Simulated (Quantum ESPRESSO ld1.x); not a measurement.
Values are calculated unless marked as measured or tabulated.
Question: Coulomb parameter of the 5f shell of the curium ion Cm3+ in the model configuration [Rn] 5f5.5 6d1.5, as a second difference U = [E(n + 0.25) + E(n - 0.25) - 2 E(n)] / (0.25)^2 with all orbitals relaxed. "Bare": the charge of the atom changes with n. "Screened": the 6d shell takes up the change at fixed total charge, which measures U(5f,5f) + U(6d,6d) - 2 U(5f,6d). Level of theory: scalar-relativistic Kohn-Sham, relativistic LDA (MacDonald-Vosko exchange, VWN5 correlation), spin-unpolarised, spherical densities, point nucleus (ld1.x of Quantum ESPRESSO 7.5). Estimate both.

Answer: U(bare) = 15.252 eV, U(screened by 6d) = 2.907 eV, against the Slater integral F0(5f,5f) = 21.669 eV with frozen orbitals.

Time and hardware: 5 timed runs behind this needed 0.79 to 0.83 s of wall time each (median 0.81 s), on one thread (processor not recorded).
